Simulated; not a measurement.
The numbers below are computed, except where a source is named.
Ac+, configuration [Rn] 7s2.

Code: a radial shooting solver on a logarithmic mesh with Libxc functionals. Model: Dirac Kohn-Sham, BLYP, spin-unpolarised, spherical densities, finite nucleus; Fermi nuclear charge, rms radius 5.6697 fm.

Energy parts (eV):
part                       energy
total                  -701360.24
kinetic                 843679.38
electron-nucleus      -1795716.17
Hartree                 262959.41
exchange-correlation    -12282.86

Orbitals (lengths in bohr, moments of r in powers of bohr; <r^-3> diverges for s and p1/2; r(max) is where P^2 peaks):
orbital	occ.	eigenvalue (eV)	<r^-3>	<r^4>	<1/r>	r(max)
1s1/2	2	-106772.8	-	2.337e-07	115.6	0.008617
2s1/2	2	-19697.80	-	0.00003223	29.03	0.05105
2p1/2	2	-18989.83	-	0.00001858	29.00	0.03671
2p3/2	4	-15739.55	31340	0.00003334	21.93	0.04526
3s1/2	2	-4915.950	-	0.001150	10.60	0.1439
3p1/2	2	-4590.820	-	0.0009798	10.51	0.1334
3p3/2	4	-3848.712	7661	0.001502	8.649	0.1504
3d3/2	4	-3321.387	1358	0.0009599	8.552	0.1160
3d5/2	6	-3168.246	1065	0.001087	8.164	0.1206
4s1/2	2	-1225.912	-	0.02384	4.534	0.3210
4p1/2	2	-1080.314	-	0.02448	4.427	0.3172
4p3/2	4	-890.1948	1980	0.03632	3.784	0.3507
4d3/2	4	-654.8197	326.3	0.03910	3.600	0.3393
4d5/2	6	-619.5703	249.3	0.04371	3.464	0.3491
4f5/2	6	-311.0985	59.83	0.05059	3.180	0.2999
4f7/2	8	-302.2213	56.22	0.05348	3.129	0.3042
5s1/2	2	-268.0758	-	0.4604	1.981	0.6751
5p1/2	2	-213.1568	-	0.5669	1.869	0.6976
5p3/2	4	-170.4532	442.5	0.8529	1.634	0.7698
5d3/2	4	-90.1680	58.23	1.580	1.402	0.8440
5d5/2	6	-83.9912	43.85	1.791	1.353	0.8687
6s1/2	2	-47.1242	-	11.71	0.8271	1.464
6p1/2	2	-31.8142	-	19.58	0.7279	1.609
6p3/2	4	-24.9779	68.72	32.00	0.6341	1.802
7s1/2	2	-9.1269	-	438.0	0.3196	3.541

The highest occupied level is 7s1/2 at -9.127 eV. Summed over all electrons, <r^2> = 87.95 bohr^2, which gives a Langevin (diamagnetic) susceptibility term of -69.7 x 10^-6 cm^3/mol. The electron density at the nucleus is 4.848e+06 e/bohr^3.

The calculation behind this took 0.16 s on one thread (processor not recorded).
